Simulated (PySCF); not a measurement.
C₂HCl₂, doublet, at a GFN2-xTB geometry; B3LYP/cc-pVDZ, IEF-PCM(water) in PySCF.

This input is right and runs as meant.

Input for PySCF:
```python
from pyscf import gto, scf, dft, solvent

mol = gto.Mole()
mol.atom = '''
    Cl    1.83959043   -0.15444196    0.10249302
    C     0.41788841   -0.96156335    0.11193166
    C    -0.85236111   -0.76555476    0.03260874
    Cl   -1.59231580    0.85451796   -0.15768828
    H    -1.59683253   -1.53858327    0.07107699
'''
mol.basis = 'cc-pvdz'
mol.spin = 1
mol.verbose = 4
mol.build()

mf = dft.UKS(mol)
mf.xc = 'b3lyp'
mf = mf.PCM()
mf.with_solvent.method = 'IEF-PCM'
mf.with_solvent.eps = 78.3553
mf.kernel()
```

It converges to -997.14670 Eh.

Edit:
```diff
 mf = mf.PCM()
-mf.with_solvent.method = 'IEF-PCM'
+mf.with_solvent.method = 'IEFPCM-SMD'
 mf.with_solvent.eps = 78.3553
```

Problem. What does the program do after this edit?

Solution. The model's name is misspelt. The program stops before any SCF cycle: `RuntimeError: Unknown implicit solvent model: IEFPCM-SMD`.

Edit:
```diff
 mf.xc = 'b3lyp'
-mf = mf.PCM()
-mf.with_solvent.method = 'IEF-PCM'
-mf.with_solvent.eps = 78.3553
+mf.PCM()
 mf.kernel()
```

Problem. Predict the outcome of the edited job.

Solution. mf.PCM() returns a new object, which wasn't kept. The run ends without an error, but with the wrong result: -997.14412 Eh against -997.14670 Eh for the correct input (1.62 kcal/mol).

Edit:
```diff
 mf.with_solvent.method = 'IEF-PCM'
-mf.with_solvent.eps = 78.3553
+mf.with_solvent.eps = 1.78
 mf.kernel()
```

Problem. Predict the outcome of the edited job.

Solution. The optical dielectric constant of water was typed for the static one. The run ends without an error, but with the wrong result: -997.14498 Eh against -997.14670 Eh for the correct input (1.08 kcal/mol).
